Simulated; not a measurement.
A set of 12 reactions (substitution), with CCSD(T)/CBS values in kJ/mol:

| reaction | ΔE |
| --- | --- |
| `C=[CH][In]([Cl])[Cl]` + `[NH2][GeH3]` → `C=C[NH][GeH3]` + `[Cl][InH][Cl]` | 33.2 |
| `C=CCC=C` + `BN[SiH2][SiH3]` → `BN(C=C)[SiH2][SiH3]` + `C=CC` | 10.1 |
| `CO[SiH](F)O[SiH2]F` + `C[Si]O` → `CO[Si]C` + `O[SiH](F)O[SiH2]F` | -1.4 |
| `C[O][Ga]([O]C)[O]C` + `COB(O)Cl` → `COB(Cl)OC` + `C[O][Ga]([OH])[O]C` | -10.9 |
| `[CH3][InH][CH3]` + `[NH2][W](=[O])([OH])=[S]` → `C[O][W]([NH2])(=[O])=[S]` + `[CH3][InH2]` | 69.7 |
| `FCc1ccccc1` + HCl → `FCCl` + `c1ccccc1` | 31.1 |
| `FC(F)(F)[SiH3]` + CH₃NH₂ → `CNC(F)(F)F` + SiH₄ | -24.6 |
| `CCC(F)CF` + `SS` → `FCSS` + `CCCF` | 10.0 |
| `OB([SiH3])OCF` + `OCS` → `FCOCS` + `OB(O)[SiH3]` | -14.8 |
| `[GeH3][c]1ccccc1` + `Sc1ccccc1` → `c1ccc(Sc2ccccc2)cc1` + GeH₄ | 17.0 |
| `C=CCC=C` + `[GeH3][SeH]` → `C=C[Se][GeH3]` + `C=CC` | 6.7 |
| `BC(O)=[Se]` + NH₃ → `NC(O)=[Se]` + BH₃ | 14.2 |

Computed with an electronic-structure code on PBE0-D4/def2-TZVP structures; ΔE is electronic, products minus reactants. CCSD(T)/CBS is the MP2 limit (def2-TZVPP, def2-QZVPP) plus CCSD(T) − MP2 in def2-TZVPP, frozen cores. This one scheme is used for every species. Functionals use def2-TZVPP. Elements past krypton have def2 core potentials. For Ga, Ge, In, Se, W outer-core shells are correlated without core-valence functions, which leaves a few kJ/mol of doubt a bond. Scalar relativity is left out up to krypton. Each species was taken in one conformer, which may not be the lowest. Close contacts that the SMILES don't draw, and that count in the energies: Se···B 2.31 Å in `BC(O)=[Se]`.

(1) Give the mean, mean absolute and largest difference (level minus CCSD(T)/CBS, kJ/mol) for: PBE-D4, r2SCAN-D4, ωB97M-V, PBE, PBE0, MP2/def2-TZVPP, SCS-MP2/def2-TZVPP, CCSD/def2-TZVPP, HF/def2-QZVPP, MP2/def2-QZVPP, SCS-MP2/def2-QZVPP, HF/CBS(def2), MP2/CBS(def2), CCSD/CBS(def2). (Estimate.)

The largest T1 diagnostic in the set is 0.022, for `[NH2][W](=[O])([OH])=[S]` (customary mark 0.02).

CCSD(T)/CBS is a level of theory with its own doubt, and the functionals carry their triple-zeta basis error, so these figures describe this set and don't rank the functionals.

## Answers

(1) The program gave:
```
             level  mean  mean absolute  largest
            PBE-D4  -3.9            7.8    -18.5
         r2SCAN-D4  -4.3            5.0    -16.9
           ωB97M-V  -3.0            3.6    -11.1
               PBE  -2.9            6.9    -18.2
              PBE0  -3.1            3.7    -17.4
    MP2/def2-TZVPP  -1.3            2.8     -7.1
SCS-MP2/def2-TZVPP  -2.0            2.6    -10.0
   CCSD/def2-TZVPP  -0.7            4.1    -11.6
     HF/def2-QZVPP  -6.5           14.2    -65.3
    MP2/def2-QZVPP  -0.8            2.7     -6.3
SCS-MP2/def2-QZVPP  -1.5            2.0     -9.2
      HF/CBS(def2)  -6.5           14.1    -65.3
     MP2/CBS(def2)  -0.5            2.9      7.6
    CCSD/CBS(def2)   0.1            2.2    -10.4
```

Wall-clock times of runs on species here (2 to 23 atoms): PBE-D4/def2-TZVPP single point (46 runs), 0.25 to 13 s each on 2 to 4 threads, plus one NVIDIA H100 GPU for 8 of the runs; r2SCAN-D4/def2-TZVPP single point (46 runs), 0.6 to 14 s each on 2 to 4 threads, plus one NVIDIA H100 GPU for 8 of the runs; wB97M-V/def2-TZVPP single point (46 runs), 0.8 to 37 s each on 2 to 4 threads, plus one NVIDIA H100 GPU for 8 of the runs; CCSD(T)/def2-QZVPP single point (9 runs), 0.95 to 33 s each on 2 to 4 threads, plus one NVIDIA H100 GPU for 2 of the runs; PBE0-D4/def2-TZVP relaxation (45 runs), 0.65 s to 3.1 min each on 2 to 4 threads, plus one NVIDIA H100 GPU for 9 of the runs; PBE0-D4/def2-TZVP vibrational analysis (39 runs), 1.5 s to 10 min each on 2 to 4 threads, plus one NVIDIA H100 GPU for 5 of the runs. They ran on various AMD EPYC, Arm Neoverse and Intel Xeon processors (where recorded). Some hosts and some GPUs were shared with other jobs. The program was a development build.
